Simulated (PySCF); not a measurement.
Compound: C2H3BN2.
Structure used (PBE0-D3(BJ)/def2-SVP), in Å, numbered top down from 1:
```xyz
8
C2H3BN2 angstrom
C      1.918    0.194   -0.411
N      0.857   -0.106   -0.101
B     -0.569   -0.523    0.321
C     -1.529    0.666   -0.052
N     -2.237    1.542   -0.327
H      2.919    0.477   -0.703
H     -0.501   -0.725    1.521
H     -0.802   -1.542   -0.305
```

Method: PBE0-D3(BJ)/def2-SVP geometry optimisation, gas phase (PySCF 2.14.0).

Take the most abundant isotopes and a rigid rotor. 

Question: Give the principal moments of inertia and the rotational constants in GHz.

Answer: Ia = 29.95, Ib = 176.47, Ic = 202.29 u·Å²; 505379 MHz·u·Å²/I gives 16877, 2864 and 2498 MHz, that is A = 16.877, B = 2.8638, C = 2.4982 GHz.

Question: Classify the top.

Answer: A near-prolate asymmetric top. Ray's parameter κ = (2B − A − C)/(A − C) = -0.949; −1 is the prolate and +1 the oblate limit.

Question: Is it planar, by Δ = Ic − Ia − Ib?

Answer: Not planar: Δ = Ic − Ia − Ib = -4.12 u·Å². For a rigid frame Δ = −2 Σ m c², so Σ m c² = 2.06 u·Å² lies off the ab plane, practically all of it from hydrogen. The atom farthest from that plane is 1.01 Å away.

Question: List the rotational levels J(Ka,Kc) to J = 5 (K).

Answer: Above 0(0,0), as E/k:
J = 1: 1(0,1) 0.257, 1(1,1) 0.930, 1(1,0) 0.947
J = 2: 2(0,2) 0.772, 2(1,2) 1.427, 2(1,1) 1.480, 2(2,1) 3.497, 2(2,0) 3.498
J = 3: 3(0,3) 1.542, 3(1,3) 2.172, 3(1,2) 2.278, 3(2,2) 4.269, 3(2,1) 4.271, 3(3,1) 7.676, 3(3,0) 7.676
J = 4: 4(0,4) 2.568, 4(1,4) 3.166, 4(1,3) 3.341, 4(2,3) 5.298, 4(2,2) 5.303, 4(3,2) 8.706, 4(3,1) 8.706, 4(4,1) 13.474, 4(4,0) 13.474
J = 5: 5(0,5) 3.848, 5(1,5) 4.407, 5(1,4) 4.670, 5(2,4) 6.584, 5(2,3) 6.596, 5(3,3) 9.994, 5(3,2) 9.994, 5(4,2) 14.762, 5(4,1) 14.762, 5(5,1) 20.893, 5(5,0) 20.893

Question: Predict some low-J microwave lines.

Answer: The dipole components are |μa| = 8.11 D, |μb| = 1.57 D, |μc| = 0.00 D; the mirror of this Cs structure is the ab plane, so μc vanishes by symmetry and there are no c-type lines. The squared components, which scale the intensities, stand as 1.00 : 0.04 (a : b). Some of the stronger lines:

```csv
type,branch,"J(Ka,Kc)",MHz,lower level (cm⁻¹)
a,Q,"1(1,0) ← 1(1,1)",366,0.646
a,Q,"2(1,1) ← 2(1,2)",1097,0.992
a,R,"1(0,1) ← 0(0,0)",5362,0.000
a,R,"2(1,2) ← 1(1,1)",10359,0.646
a,R,"2(0,2) ← 1(0,1)",10717,0.179
a,R,"2(1,1) ← 1(1,0)",11090,0.658
b,Q,"1(1,0) ← 1(0,1)",14379,0.179
b,Q,"2(1,1) ← 2(0,2)",14751,0.536
b,R,"1(1,1) ← 0(0,0)",19375,0.000
b,R,"2(1,2) ← 1(0,1)",24372,0.179
b,Q,"2(2,0) ← 2(1,1)",42046,1.028
b,Q,"2(2,1) ← 2(1,2)",43136,0.992
b,R,"2(2,1) ← 1(1,0)",53129,0.658
b,R,"2(2,0) ← 1(1,1)",53501,0.646
```

Question: Estimate the classical rotational partition function at 25 K, 50 K and 100 K.

Answer: Point group Cs, symmetry number σ = 1; q = (√π/σ)·√((kT/h)³/(ABC)), k/h = 20836.6 MHz/K: 1920 at 25 K, 5420 at 50 K, 15300 at 100 K.

No frequency check. No vibrational averaging or centrifugal distortion is included, and the geometry carries the error of its method. Quadrupole hyperfine structure (11B, 14N) is left out.

Time and hardware: the PBE0-D3(BJ)/def2-SVP geometry optimisation behind this (8 atoms in its input) needed 14 s (wall time) on one thread of Arm Neoverse V2, with a peak memory of 0.35 GiB. The host was shared with other jobs.
